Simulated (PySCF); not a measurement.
Results of a calculation; reference values are marked as such.
# ZnHSO(-)

The system: ZnHSO(-), a small molecule (built as: end group O-); charge -1, singlet. The structure, one conformer, was relaxed in the gas phase by PBE0-D3(BJ)/def2-SVP. No frequency run checks that it is a minimum.

SMILES: [O-][Zn][SH]

Coordinates in Å:
```
S1     -1.126    0.140   -1.084
Zn2     0.159    0.097    0.787
O3      1.132    0.056    2.168
H4     -0.137   -0.324   -1.881
```

Shieldings: GIAO PBE0/aug-pcSseg-2.  Core levels by delta-SCF with SCAN, aug-pcX-2 on the ionised atom and aug-pcseg-1 elsewhere, spin-free X2C (2p3/2 is the spin-free 2p value less a third of a first-order spin-orbit splitting); from the vacuum level, for chosen atoms.

Give the NMR and core-level values of the distinct atoms.


```json
{"atoms": "S1", "bonded to": "1 Zn + 1 H", "σ (ppm)": "801.4", "δ (ppm)": "-", "core level (eV)": "2p3/2 164.26"}
{"atoms": "Zn2", "bonded to": "1 O + 1 S", "σ (ppm)": "1585.8", "δ (ppm)": "-", "core level (eV)": "-"}
{"atoms": "O3", "bonded to": "1 Zn", "σ (ppm)": "101.5", "δ (ppm)": "-", "core level (eV)": "1s 528.67"}
{"atoms": "H4", "bonded to": "1 S", "σ (ppm)": "32.93", "δ (ppm)": "-", "core level (eV)": "-"}
```

Values are those of this one static structure; atoms that internal rotation interchanges would show their mean in an NMR spectrum.

By CAM-B3LYP/def2-SVPD (TDDFT singlets, Tamm-Dancoff triplets, ionisation by delta-SCF), where does absorption start, and what does vertical ionisation take?

The lowest singlet lies at 3.40 eV (f 0.021), the strongest of the first 6 at 4.59 eV (f 0.048), the lowest triplet at 3.06 eV; vertical ionisation takes 2.68 eV.

Excited states of gas-phase anions may lie above the detachment limit and hang on the basis.

The 3 runs behind this took 41 s in all, one thread each of Arm Neoverse V2 on a shared host, launched as `OMP_NUM_THREADS=1 python cluster_run.py task.json out`.
